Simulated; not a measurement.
A set of 12 reactions (hydrogenolysis), with CCSD(T)/CBS values in kJ/mol:

| reaction | ΔE |
| --- | --- |
| `CBC1=CB1` + H₂ → `BC1=CB1` + CH₄ | -21.1 |
| `P[SiH2][GaH2]` + H₂ → `[SiH3]P` + `[GaH3]` | 4.2 |
| `NB(S)Br` + H₂ → `NBBr` + H₂S | 34.0 |
| `FC1=[CH][InH][S]1` + H₂ → `C1=[CH][InH][S]1` + H–F | -87.3 |
| `C[CH2][Ge][Cl]` + H₂ → `[CH3][Ge][Cl]` + CH₄ | -77.0 |
| `COC(N)N` + H₂ → `COCN` + NH₃ | -57.0 |
| `B/C=N\BF` + H₂ → `BC=NB` + H–F | 86.2 |
| `[OH][Ga]([SH])[Cl]` + H₂ → `[OH][GaH][SH]` + HCl | 95.8 |
| `[NH2][GeH2][NH][SiH](N)F` + H₂ → `N[SiH2][NH][GeH2][NH2]` + H–F | 151.0 |
| `CCNCC` + H₂ → `CCNC` + CH₄ | -64.6 |
| `O[SiH2][Ga]1[CH2][S]1` + H₂ → `[CH2]1[S][GaH]1` + `O[SiH3]` | 11.9 |
| `NB1B[SiH2]1` + H₂ → `B1B[SiH2]1` + NH₃ | 79.6 |

Gas-phase electronic energies from the program, PBE0-D4/def2-TZVP geometries. CCSD(T)/CBS is the MP2 limit (def2-TZVPP, def2-QZVPP) plus CCSD(T) − MP2 in def2-TZVPP, frozen cores. This one scheme is used for every species. Functionals use def2-TZVPP. def2 core potentials past Kr. For Br, Ga, Ge, In outer-core shells are correlated without core-valence functions, which leaves a few kJ/mol of doubt a bond. Scalar relativity is left out up to krypton. One conformer a species, not always the lowest. Close contacts that the SMILES don't draw, and that count in the energies: N···B 1.97 Å in `B/C=N\BF`.

(1) Give the mean, mean absolute and largest difference (level minus CCSD(T)/CBS, kJ/mol) for: PBE-D4, ωB97X-V, ωB97M-V, r2SCAN, PBE0, HF/def2-TZVPP, MP2/def2-TZVPP, SCS-MP2/def2-TZVPP, CCSD(T)/def2-TZVPP, HF/def2-QZVPP, SCS-MP2/def2-QZVPP, HF/CBS(def2), MP2/CBS(def2), CCSD/CBS(def2). (Best estimate.)

The largest T1 diagnostic in the set is 0.017, for `BC=NB` (customary mark 0.02).

CCSD(T)/CBS is a level of theory with its own doubt, and the functionals carry their triple-zeta basis error, so these figures describe this set and don't rank the functionals.

Results:

(1) The program gave:
```tsv
level	mean	mean absolute	largest
PBE-D4	5.2	6.5	22.6
ωB97X-V	1.1	5.7	19.1
ωB97M-V	1.3	5.6	16.4
r2SCAN	4.7	6.7	24.4
PBE0	-2.2	5.3	12.4
HF/def2-TZVPP	-13.0	16.5	-38.6
MP2/def2-TZVPP	2.9	4.2	12.3
SCS-MP2/def2-TZVPP	-1.0	3.8	-12.1
CCSD(T)/def2-TZVPP	-0.8	2.9	-7.1
HF/def2-QZVPP	-13.4	16.7	-39.3
SCS-MP2/def2-QZVPP	-0.8	2.8	-9.0
HF/CBS(def2)	-13.4	16.7	-39.4
MP2/CBS(def2)	3.7	4.2	10.7
CCSD/CBS(def2)	-3.5	3.8	-6.4
```

Wall times of runs on species here (2 to 16 atoms): PBE-D4/def2-TZVPP single point (32 runs), 0.1 to 6.5 s each on 2 to 4 threads, plus one NVIDIA H100 GPU for 2 of the runs; wB97X-V/def2-TZVPP single point (32 runs), 0.15 to 12 s each on 2 to 4 threads, plus one NVIDIA H100 GPU for 2 of the runs; CCSD(T)/def2-TZVPP single point (32 runs), 0.1 s to 18 min each on 2 to 4 threads, plus one NVIDIA H100 GPU for 6 of the runs; PBE0-D4/def2-TZVP vibrational analysis (26 runs), 0.15 s to 4 min each on 2 to 4 threads, plus one NVIDIA H100 GPU for one of the runs. They ran on various AMD EPYC, Arm Neoverse and Intel Xeon processors (where recorded). Some hosts and some GPUs were shared, and the program was a development build.
